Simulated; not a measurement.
Reaction (ligand exchange at the Sn–S bond): `C[S][Sn][F]` + HBr → `[F][Sn][Br]` + CH₃SH

Computed with an electronic-structure code on PBE0-D4/def2-TZVP structures; ΔE is electronic, products minus reactants. CBS: MP2 limit from def2 TZ/QZ plus the TZ coupled-cluster correction, frozen cores. This one scheme is used for every species. Functionals use def2-TZVPP. def2 core potentials past Kr. For Br, Sn outer-core shells are correlated without core-valence functions, which leaves a few kJ/mol of doubt a bond. Scalar relativity is left out up to krypton. Each species was taken in one conformer, which may not be the lowest.

```
         level  ΔE (eV)
     revPBE-D4    -0.42
       BLYP-D4    -0.44
    r2SCANh-D4    -0.48
  CAM-B3LYP-D4    -0.51
       LC-ωPBE    -0.55
 HF/def2-TZVPP    -0.72
MP2/def2-TZVPP    -0.45
MP2/def2-QZVPP    -0.48
```

Task: What does CCSD(T)/CBS give? (An estimate is asked.)

Result: The calculation gave: -0.49 eV. The listed levels differ from it by 0.07, 0.05, 0.01, -0.02, -0.06, -0.23, 0.04, 0.01 eV.

Largest T1 diagnostic among the species: 0.016.

From PBE to PBE0 (25 % exact exchange), in def2-TZVPP and without D4, ΔE moves by −0.05 eV. At CCSD(T), def2-SVP lies +0.07 eV from the extrapolated value and def2-TZVPP +0.04 eV. In def2-TZVPP, CCSD(T) changes the Hartree–Fock value by +0.27 eV (the triples alone add +0.05 eV) and MP2 changes it by +0.27 eV.

CCSD(T)/CBS has its own doubt, a few kJ/mol and more with outer-core shells, so smaller differences from it don't rank the levels.

Wall times of runs on species here (2 to 7 atoms): LC-wPBE/def2-TZVPP single point (2 runs), 0.4 to 0.55 s each; PBE-D4/def2-TZVPP single point (4 runs), 0.4 to 3.1 s each; CCSD(T)/def2-TZVPP single point (4 runs), 0.89 s to 2.5 min each; PBE0-D4/def2-TZVP vibrational analysis (4 runs), 3.5 s to 2.3 min each. They ran on 2 to 4 threads of AMD EPYC 7R13 or Intel Xeon 6975P-C (where recorded). Some hosts were shared, and the program was a development build.
